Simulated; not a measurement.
Species: the rutherfordium ion Rf2+. Configuration: [Rn] 5f14 7s2 (the NIST ground configuration).

Calculated with a radial shooting solver on a logarithmic mesh with Libxc functionals: Dirac Kohn-Sham, RPBE, spin-unpolarised, spherical densities, finite nucleus; Fermi nuclear charge, rms radius 5.95 fm (estimated from 0.836 A^(1/3) + 0.57 fm).

Energy parts (hartree):
part                        energy
total                  -38713.2776
kinetic                 51357.8798
electron-nucleus      -103546.4595
Hartree                 14081.4701
exchange-correlation     -606.1680

Orbitals (lengths in bohr, moments of r in powers of bohr; <r^-3> diverges for s and p1/2):
\begin{tabular}{lrrrrr}
orbital & occ. & eigenvalue (hartree) & <r^-3> & <r^4> & small-component weight \\ \hline
1s1/2 & 2 & -5774.934 & - & 9.893e-08 & 1.71e-01 \\
2s1/2 & 2 & -1133.519 & - & 0.00001250 & 4.13e-02 \\
2p1/2 & 2 & -1100.025 & - & 6.793e-06 & 4.17e-02 \\
2p3/2 & 4 & -835.7537 & 55700 & 0.00001646 & 3.32e-02 \\
3s1/2 & 2 & -297.4080 & - & 0.0004450 & 1.44e-02 \\
3p1/2 & 2 & -281.5294 & - & 0.0003664 & 1.44e-02 \\
3p3/2 & 4 & -218.7256 & 14600 & 0.0006947 & 1.19e-02 \\
3d3/2 & 4 & -193.8484 & 2631 & 0.0004255 & 1.18e-02 \\
3d5/2 & 6 & -182.1817 & 1864 & 0.0005051 & 1.12e-02 \\
4s1/2 & 2 & -81.51695 & - & 0.008537 & 5.48e-03 \\
4p1/2 & 2 & -73.98267 & - & 0.008390 & 5.39e-03 \\
4p3/2 & 4 & -56.63721 & 4122 & 0.01468 & 4.42e-03 \\
4d3/2 & 4 & -44.81898 & 715.5 & 0.01438 & 4.20e-03 \\
4d5/2 & 6 & -41.81737 & 490.6 & 0.01659 & 3.98e-03 \\
4f5/2 & 6 & -26.24931 & 129.6 & 0.01469 & 3.63e-03 \\
4f7/2 & 8 & -25.39645 & 119.1 & 0.01571 & 3.54e-03 \\
5s1/2 & 2 & -19.80255 & - & 0.1338 & 1.96e-03 \\
5p1/2 & 2 & -16.60071 & - & 0.1514 & 1.86e-03 \\
5p3/2 & 4 & -11.95864 & 1094 & 0.2689 & 1.47e-03 \\
5d3/2 & 4 & -7.28573 & 165.5 & 0.3956 & 1.24e-03 \\
5d5/2 & 6 & -6.60791 & 110.9 & 0.4659 & 1.16e-03 \\
6s1/2 & 2 & -3.50159 & - & 3.039 & 4.93e-04 \\
6p1/2 & 2 & -2.50066 & - & 4.606 & 4.06e-04 \\
6p3/2 & 4 & -1.73630 & 166.5 & 9.928 & 2.76e-04 \\
5f5/2 & 6 & -1.37828 & 17.57 & 2.040 & 6.94e-04 \\
5f7/2 & 8 & -1.26823 & 15.63 & 2.356 & 6.59e-04 \\
7s1/2 & 2 & -0.73940 & - & 117.9 & 7.89e-05 \\
6d3/2 & 0 & -0.69460 & 12.58 & 49.14 & 1.27e-04 \\
6d5/2 & 0 & -0.64507 & 7.936 & 61.70 & 1.12e-04 \\
7p1/2 & 0 & -0.53780 & - & 233.5 & 5.61e-05 \\
7p3/2 & 0 & -0.44543 & 21.68 & 425.1 & 4.29e-05 \\
\end{tabular}

The highest occupied level is 7s1/2 at -20.120 eV. Summed over all electrons, <r^2> = 61.47 bohr^2, which gives a Langevin (diamagnetic) susceptibility term of -48.7 x 10^-6 cm^3/mol. For comparison, the ionisation energy in NIST's Atomic Spectra Database is 23.84 eV (theoretical). In exact Kohn-Sham theory the highest level is minus the ionisation energy, but local and semilocal functionals leave it too shallow, through self-interaction and a potential that decays too fast; potentials with the right tail come closer. The electron density at the nucleus is 1.721e+07 e/bohr^3. The density falls to 0.001 e/bohr^3 at r = 4.26 bohr.

Cost: the run behind this took 0.25 s of wall time on one thread (processor not recorded).
